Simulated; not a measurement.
Q: Species: Pa V. Configuration: [Rn] 5f1. Calculated with a radial shooting solver on a logarithmic mesh with Libxc functionals: Dirac Kohn-Sham, PBE, spin-unpolarised, spherical densities, point nucleus; open shells are shared between the two j in proportion to 2j + 1. Some entries of the table are withheld. Estimate them.

orbital,occ.,eigenvalue (hartree),<1/r> (bohr^-1),r(max) (bohr)
1s1/2,2,(1),120.7,0.008271
2s1/2,2,-772.2702,30.41,0.04933
2p1/2,2,-744.2560,30.30,0.03532
2p3/2,4,-610.9462,22.50,0.04413
3s1/2,2,-195.2263,11.07,0.1392
3p1/2,2,-182.5432,10.96,0.1290
3p3/2,4,-151.9159,8.902,0.1465
3d3/2,4,-131.8361,8.805,0.1128
3d5/2,6,-125.5904,8.386,0.1174
4s1/2,2,-50.40747,4.739,0.3101
4p1/2,2,-44.72123,4.624,0.3062
4p3/2,4,-36.78149,3.917,0.3403
4d3/2,4,-27.72607,3.735,0.3284
4d5/2,6,-26.26239,3.588,0.3382
4f5/2,6,-14.37548,3.316,0.2887
4f7/2,8,-13.99812,3.260,0.2931
5s1/2,2,-12.17367,2.092,0.6471
5p1/2,2,-9.99005,1.979,0.6670
5p3/2,4,-8.13862,1.719,0.7386
5d3/2,4,-4.94702,1.497,0.8014
5d5/2,6,-4.67233,1.443,0.8250
6s1/2,2,-2.97764,0.8992,(2)
6p1/2,2,-2.32849,0.8062,1.494
6p3/2,4,-1.99239,0.7081,1.667
5f5/2,0.428571,(3),0.9491,1.076
5f7/2,0.571429,(4),0.9301,1.095

A: 
(1) 1s1/2 eigenvalue (hartree): -4146.488
(2) 6s1/2 r(max) (bohr): 1.374
(3) 5f5/2 eigenvalue (hartree): -1.40427
(4) 5f7/2 eigenvalue (hartree): -1.37298

Cost: the calculation behind this took 0.16 s on one thread (processor not recorded).
